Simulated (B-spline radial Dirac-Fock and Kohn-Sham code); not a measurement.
Z = 109 (meitnerium), transition energy 1280 keV. These are calculated numbers from a radial B-spline solver; the model is a Dirac-Hartree-Slater potential of the neutral atom with a Latter tail (no hole, which puts coefficients of high multipoles low close above an edge), finite nucleus with surface currents. Subshells that would emit electrons below 1 keV are left out, and so is internal pair formation.

Q: A pure transition shows α(K) = 0.0491, L1/L2 = 0.844 and L1/L3 = 20.6. What is its multipolarity?
A. E1
B. E4
C. M4
D. E2
E. M2
F. M3
G. E3
H. M1

A: B. For comparison, α(K), L1/L2, L1/L3 are E1 0.00387, 5.16, 23.9; E2 0.0132, 1.73, 25.1; E3 0.0282, 1.10, 25.0; M1 0.0650, 4.87, 481; M2 0.129, 4.39, 124; M3 0.183, 3.51, 30.1; M4 0.255, 2.89, 12.3.
